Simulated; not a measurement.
Reactions of C2H5FO2Si (`O=C(O)C[SiH2]F`).

Isolated molecules relaxed with PBE0-D4/def2-TZVP; ΔE leaves out vibrations. CCSD(T)/CBS adds triple-zeta CCSD(T) − MP2 to the extrapolated MP2 energy (def2 sets, frozen cores). This one scheme is used for every species. Functionals use def2-TZVPP. def2 core potentials past Kr. For Br, Ge, Te outer-core shells are correlated without core-valence functions, which leaves a few kJ/mol of doubt a bond. Scalar relativity is left out up to krypton. Each species was taken in one conformer, which may not be the lowest.

```json
{"reaction": "`O=C(O)C[SiH2]F` + `OCO` → `OCO[SiH2]F` + `CC(=O)O`", "CCSD(T)/CBS(def2) (kJ/mol)": "?"}
{"reaction": "`O=C(O)C[SiH2]F` + `NBO` → `NBOC[SiH2]F` + `O=CO`", "CCSD(T)/CBS(def2) (kJ/mol)": "100"}
{"reaction": "`O=C(O)C[SiH2]F` + H₂Te → `F[SiH2][TeH]` + `CC(=O)O`", "CCSD(T)/CBS(def2) (kJ/mol)": "-61"}
{"reaction": "`O=C(O)C[SiH2]F` + `[GeH3][Br]` → `O=C(O)C[SiH3]` + `[F][GeH2][Br]`", "CCSD(T)/CBS(def2) (kJ/mol)": "81"}
{"reaction": "`O=C(O)C[SiH2]F` + `CN([SiH3])[SiH](O)O` → `CN([SiH2]F)[SiH](O)O` + `O=C(O)C[SiH3]`", "CCSD(T)/CBS(def2) (kJ/mol)": "-18"}
```

Problem. Fill in the missing values. (Estimate.)

Solution. Computed: `O=C(O)C[SiH2]F` + `OCO` → `OCO[SiH2]F` + `CC(=O)O`: -105.3 kJ/mol.

Largest T1 diagnostic: 0.016, for `O=CO`.

Wall times of runs on species here (3 to 15 atoms): PBE0-D4/def2-TZVPP single point (14 runs), 0.25 to 15 s each on 2 to 4 threads, plus one NVIDIA H100 GPU for 3 of the runs; PBE0-D4/def2-TZVP vibrational analysis (7 runs), 1.5 to 77 s each on 2 to 4 threads. They ran on various AMD EPYC, Arm Neoverse and Intel Xeon processors (where recorded). Some hosts and some GPUs were shared, so the times are rough. The program was a development build.
